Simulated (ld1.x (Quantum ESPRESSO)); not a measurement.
# Building the PAW potential for thallium (PW91, fully relativistic).

ld1.x (Quantum ESPRESSO) 7.5 input, shortened:

```
&input
   title='Tl', zed=81., rel=2, dft='PW91', iswitch=3,
   config='[Xe] 4f14 5d10 6s2 6p1', rel_dist='average'
 /
 &inputp
   pseudotype=3, lpaw=.true., tm=.true., lloc=-1, rcloc=1.10,
   nlcc=.true.,
   which_augfun='BESSEL', rmatch_augfun=0.80
 /
8
6S  1  0   2.00   0.00  1.45  1.70  0.0
6S  1  0   0.00   1.25  1.45  1.70  0.0
6P  2  1   1.00   0.00  2.90  3.65  0.0
6P  2  1   0.00   4.05  2.90  3.65  0.0
5D  3  2  10.00   0.00  2.05  2.20  0.0
5D  3  2   0.00  -0.50  2.05  2.20  0.0
4F  4  3  14.00   0.00  0.85  0.95  0.0
4F  4  3   0.00  -7.00  0.85  0.95  0.0
 &test
   configts(1)='4f14 5d10 6s2 6p1'
 /
```

Open shells are filled in proportion to 2j + 1 (rel_dist='average').

All-electron outer shells of the reference configuration (PW91, scalar-relativistic, ld1.x):

```json
{"shell": "5s", "level (eV)": "-131.10", "outermost node (bohr)": "0.46", "outermost maximum (bohr)": "0.80"}
{"shell": "4f", "level (eV)": "-114.13", "outermost node (bohr)": "–", "outermost maximum (bohr)": "0.36"}
{"shell": "5p", "level (eV)": "-76.16", "outermost node (bohr)": "0.50", "outermost maximum (bohr)": "0.91"}
{"shell": "5d", "level (eV)": "-15.53", "outermost node (bohr)": "0.53", "outermost maximum (bohr)": "1.11"}
{"shell": "6s", "level (eV)": "-9.62", "outermost node (bohr)": "1.04", "outermost maximum (bohr)": "2.08"}
{"shell": "6p", "level (eV)": "-2.40", "outermost node (bohr)": "1.23", "outermost maximum (bohr)": "2.91"}
```

(1) Does the generator finish with these settings?

Answers

(1) No. ld1.x (Quantum ESPRESSO) 7.5 stopped with "compute_chi: chi too large beyond r_c": the function χ = (ε − T − V_loc)φ does not vanish beyond the cutoff radius.

The run behind this lasted 0.15 s of wall time on one thread (processor not recorded).
